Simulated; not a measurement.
The numbers below are computed, except where a source is named.
Neutral livermorium, 116 electrons, occupied as [Rn] 5f14 6d10 7s1 7p4 7d1 (a chosen configuration; the ground configuration is not known).

Level of theory: scalar-relativistic Kohn-Sham, PBEsol, spin-polarised, spherical densities, finite nucleus; open shells are filled with parallel spins first (spin-orbit coupling, left out, can overturn this in heavy ions); Fermi nuclear charge, rms radius 6.12 fm (estimated from 0.836 A^(1/3) + 0.57 fm) (a radial shooting solver on a logarithmic mesh with Libxc functionals).

Energy parts (hartree):
total: -51632.9314
kinetic: 70683.7416
electron-nucleus: -139678.7615
Hartree: 18081.5783
exchange-correlation: -719.4898

Orbitals (lengths in bohr, moments of r in powers of bohr; r(max) is where P^2 peaks):
orbital  occ.  eigenvalue (hartree)    r(max)
1s up       1             -7788.514  0.004749
1s down     1             -7788.512  0.004749
2s up       1             -1615.330   0.03187
2s down     1             -1615.329   0.03187
2p up       3             -1180.313   0.03033
2p down     3             -1180.312   0.03033
3s up       1             -437.2054   0.09306
3s down     1             -437.2043   0.09306
3p up       3             -321.7700    0.1030
3p down     3             -321.7688    0.1030
3d up       5             -256.9273   0.08572
3d down     5             -256.9262   0.08573
4s up       1             -127.6074    0.2067
4s down     1             -127.6059    0.2067
4p up       3             -90.32363    0.2348
4p down     3             -90.32198    0.2348
4d up       5             -65.70539    0.2379
4d down     5             -65.70364    0.2379
4f up       7             -43.54756    0.1997
4f down     7             -43.54591    0.1997
5s up       1             -34.71796    0.4099
5s down     1             -34.71537    0.4099
5p up       3             -22.17601    0.4750
5p down     3             -22.17327    0.4750
5d up       5             -13.07586    0.5212
5d down     5             -13.07239    0.5212
6s up       1              -7.24398    0.7996
6s down     1              -7.23783    0.7996
5f up       7              -4.84440    0.5660
5f down     7              -4.84003    0.5659
6p up       3              -3.69070    0.9733
6p down     3              -3.68170    0.9731
6d up       5              -1.18751     1.214
6d down     5              -1.16137     1.209
7s up       1              -0.99471     1.729
7s down     0              -0.93753     1.714
7p up       3              -0.34905     2.393
7p down     1              -0.28333     2.395
7d up       1              -0.02658     4.959

The highest occupied level is 7d up at -0.723 eV. The configuration is held as typed, so some empty levels lie below it. The density falls to 0.001 e/bohr^3 at r = 4.96 bohr.

The run behind this needed 0.6 s on one thread (processor not recorded).
